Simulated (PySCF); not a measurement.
# Atomic charges against the basis set

Species: C₂H₉FGeSi.
SMILES with atom numbers: `[CH3:1][Si:2]([CH3:3])([F:4])[GeH3:5]` (hydrogens: H6, H7, H8 on C1; H9, H10, H11 on C3; H12, H13, H14 on Ge5)

PBE0 throughout (PySCF), one geometry, spherical d and f functions. Isolated species at its PBE0-D3(BJ)/def2-SVP geometry, gas phase. The calculation is non-relativistic, for germanium too. Atoms taken as equivalent share a column and are averaged.

Mulliken charges (e):

| basis | functions | C1/C3 | Si2 | F4 | Ge5 | H6 (×6) | H12/H13/H14 |
| --- | --- | --- | --- | --- | --- | --- | --- |
| STO-3G | 51 | -0.410 | +0.724 | -0.249 | +0.126 | +0.074 | -0.075 |
| pcSseg-0 | 83 | -1.210 | +1.371 | -0.483 | -0.086 | +0.269 | +0.001 |
| 6-31G | 85 | -0.859 | +1.014 | -0.456 | +0.086 | +0.206 | -0.053 |
| 6-31G* | 110 | -0.796 | +0.957 | -0.402 | -0.309 | +0.205 | +0.039 |
| cc-pVDZ | 132 | -0.286 | +0.543 | -0.324 | +0.018 | +0.073 | -0.035 |
| def2-SVP | 137 | -0.358 | +0.640 | -0.355 | +0.077 | +0.084 | -0.050 |
| aug-cc-pVDZ | 213 | +0.466 | +1.773 | -0.706 | -0.879 | -0.292 | +0.211 |
| def2-TZVP | 232 | -0.492 | +0.501 | -0.332 | -0.088 | +0.145 | +0.011 |
| cc-pVTZ | 293 | -0.402 | +0.529 | -0.305 | +0.100 | +0.111 | -0.062 |

IAO charges (e):

```
      basis  functions   C1/C3     Si2      F4     Ge5  H6 (×6)  H12/H13/H14
     STO-3G         51  -0.646  +0.855  -0.359  +0.370   +0.133       -0.125
   pcSseg-0         83  -0.736  +1.034  -0.492  +0.018   +0.168       -0.033
      6-31G         85  -0.730  +1.018  -0.515  +0.093   +0.169       -0.050
     6-31G*        110  -0.731  +1.135  -0.533  +0.076   +0.160       -0.058
    cc-pVDZ        132  -0.728  +1.119  -0.530  +0.112   +0.159       -0.067
   def2-SVP        137  -0.722  +1.126  -0.530  +0.117   +0.156       -0.069
aug-cc-pVDZ        213  -0.741  +1.129  -0.542  +0.114   +0.163       -0.066
  def2-TZVP        232  -0.755  +1.165  -0.547  +0.117   +0.164       -0.070
    cc-pVTZ        293  -0.753  +1.153  -0.544  +0.117   +0.165       -0.069
```

Hirshfeld charges (e):

| basis | functions | C1/C3 | Si2 | F4 | Ge5 | H6 (×6) | H12/H13/H14 |
| --- | --- | --- | --- | --- | --- | --- | --- |
| STO-3G | 51 | -0.135 | +0.433 | -0.176 | +0.130 | +0.013 | -0.065 |
| pcSseg-0 | 83 | -0.203 | +0.415 | -0.239 | +0.189 | +0.042 | -0.071 |
| 6-31G | 85 | -0.196 | +0.369 | -0.245 | +0.172 | +0.049 | -0.067 |
| 6-31G* | 110 | -0.195 | +0.347 | -0.211 | +0.135 | +0.050 | -0.060 |
| cc-pVDZ | 132 | -0.208 | +0.373 | -0.209 | +0.174 | +0.048 | -0.070 |
| def2-SVP | 137 | -0.211 | +0.384 | -0.212 | +0.174 | +0.048 | -0.071 |
| aug-cc-pVDZ | 213 | -0.222 | +0.392 | -0.224 | +0.182 | +0.050 | -0.069 |
| def2-TZVP | 232 | -0.217 | +0.381 | -0.217 | +0.179 | +0.050 | -0.069 |
| cc-pVTZ | 293 | -0.217 | +0.379 | -0.213 | +0.180 | +0.050 | -0.071 |

Some averages cover members that differ in this geometry, most widely: H6 (×6), Mulliken in aug-cc-pVDZ -0.323 to -0.253 e.

Q: Which scheme is steadiest as the basis changes?

A: Largest range over the bases for any column: Hirshfeld 0.09 e, IAO 0.35 e, Mulliken 1.68 e. Hirshfeld charges move least and Mulliken charges most, counted in e. Without the minimal STO-3G basis the ranges are Hirshfeld 0.07, IAO 0.15, Mulliken 1.68 e.

Q: How much do the charges still move between the two largest bases, def2-TZVP and cc-pVTZ?

A: At most, over all atoms: Mulliken 0.189 e, IAO 0.012 e, Hirshfeld 0.005 e.

Q: What do the same runs give for the total energy, the frontier levels and the dipole moment?

A: 
| basis | energy (Eh) | HOMO (eV) | LUMO (eV) | μ (D) |
| --- | --- | --- | --- | --- |
| STO-3G | -2517.8443 | -4.55 | 6.17 | 0.94 |
| pcSseg-0 | -2544.3155 | -8.18 | 0.34 | 2.10 |
| 6-31G | -2547.0114 | -7.85 | 0.68 | 2.47 |
| 6-31G* | -2547.1599 | -7.65 | 0.68 | 1.97 |
| cc-pVDZ | -2547.4348 | -7.70 | 0.53 | 2.01 |
| def2-SVP | -2546.9792 | -7.76 | 0.50 | 1.95 |
| aug-cc-pVDZ | -2547.4546 | -7.79 | -0.31 | 2.00 |
| def2-TZVP | -2547.5593 | -7.79 | 0.28 | 1.96 |
| cc-pVTZ | -2547.5909 | -7.77 | 0.33 | 1.94 |

The dipole is fixed by the density alone, so its range of 1.53 D shows that the density itself changes with the basis, not only its division among atoms.

Timing: 9 timed runs behind this (inputs of 14 atoms) took 4.6 to 67 s of wall time each (median 16 s), on one thread of Arm Neoverse V2. Of these: PBE0/STO-3G NMR shielding, 4.6 s; PBE0/6-31G NMR shielding, 9.3 s; PBE0/6-31G* NMR shielding, 13 s; PBE0/def2-SVP NMR shielding, 18 s; PBE0/aug-cc-pVDZ NMR shielding, 36 s; PBE0/cc-pVTZ NMR shielding, 67 s. The times give a sense of scale, and aren't a controlled comparison. The hosts were shared with other jobs.
